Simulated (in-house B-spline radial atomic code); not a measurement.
Ionisation energies along the 50-electron series, configuration 1s2 2s2 2p6 3s2 3p6 3d10 4s2 4p6 4d10 4f5/2(4), as differences of self-consistent energies. Dirac energy differences include first-order Breit, QED and recoil terms. NIST's values go from ground level to ground level; the uncertainty of those that are theory runs from under 0.1 % in few-electron ions to several per cent in heavy many-electron ones. Computed with an all-electron radial atomic-structure program (B-spline basis): Dirac-Hartree-Fock, jj configuration that fills j = l - 1/2 first, finite nuclei.

For ions that NIST doesn't list, the configuration is carried over from the isoelectronic series.

A number in brackets counts the electrons of a j subshell.

```csv
ion,configuration after,ionisation energy (eV),IE/(q+1)² (eV),-ε less Coulomb ΔSCF (eV),Breit and QED recoil part (eV),tabulated value (eV),tabulated kind,computed minus tabulated (eV)
Np43+,[Kr] 4d10 4f5/2(3),2076.4,1.0725,2.6921,-0.64969,2070,tabulated theory,6
Pu44+,[Kr] 4d10 4f5/2(3),2164.6,1.0689,2.7009,-0.70545,2150,tabulated theory,15
Am45+,[Kr] 4d10 4f5/2(3),2254.5,1.0655,2.7093,-0.76373,2240,tabulated theory,14
Cm46+,[Kr] 4d10 4f5/2(3),2346.2,1.0621,2.7173,-0.82456,2320,tabulated theory,26
Bk47+,[Kr] 4d10 4f5/2(3),2439.6,1.0588,2.7251,-0.88811,2410,tabulated theory,30
Cf48+,[Kr] 4d10 4f5/2(3),2534.7,1.0557,2.7325,-0.9544,2490,tabulated theory,45
Es49+,[Kr] 4d10 4f5/2(3),2631.6,1.0526,2.7397,-1.0234,2580,tabulated theory,52
Fm50+,[Kr] 4d10 4f5/2(3),2730.2,1.0497,2.7466,-1.0953,2680,tabulated theory,50
Md51+,[Kr] 4d10 4f5/2(3),2830.5,1.0468,2.7532,-1.1701,2760,tabulated theory,71
No52+,[Kr] 4d10 4f5/2(3),2932.6,1.044,2.7596,-1.2478,2860,tabulated theory,73
Lr53+,[Kr] 4d10 4f5/2(3),?,?,?,?,?,tabulated theory,?
Rf54+,[Kr] 4d10 4f5/2(3),?,?,?,?,-,-,-
Db55+,[Kr] 4d10 4f5/2(3),?,?,?,?,-,-,-
Sg56+,[Kr] 4d10 4f5/2(3),3358.3,1.0336,2.7827,-1.5889,-,-,-
```

Fill in the row of Lr53+.

ionisation energy (eV): 3036.4; IE/(q+1)² (eV): 1.0413; -ε less Coulomb ΔSCF (eV): 2.7657; Breit and QED recoil part (eV): -1.3285; tabulated value (eV): 2960; computed minus tabulated (eV): 76.

Fill in the row of Rf54+.

ionisation energy (eV): 3142.0; IE/(q+1)² (eV): 1.0387; -ε less Coulomb ΔSCF (eV): 2.7716; Breit and QED recoil part (eV): -1.4122.

Fill in the row of Db55+.

ionisation energy (eV): 3249.3; IE/(q+1)² (eV): 1.0361; -ε less Coulomb ΔSCF (eV): 2.7773; Breit and QED recoil part (eV): -1.499.

Time and hardware: 28 timed runs behind this needed 0.42 to 1.4 s of wall time each (median 0.65 s), on one thread (processor not recorded).
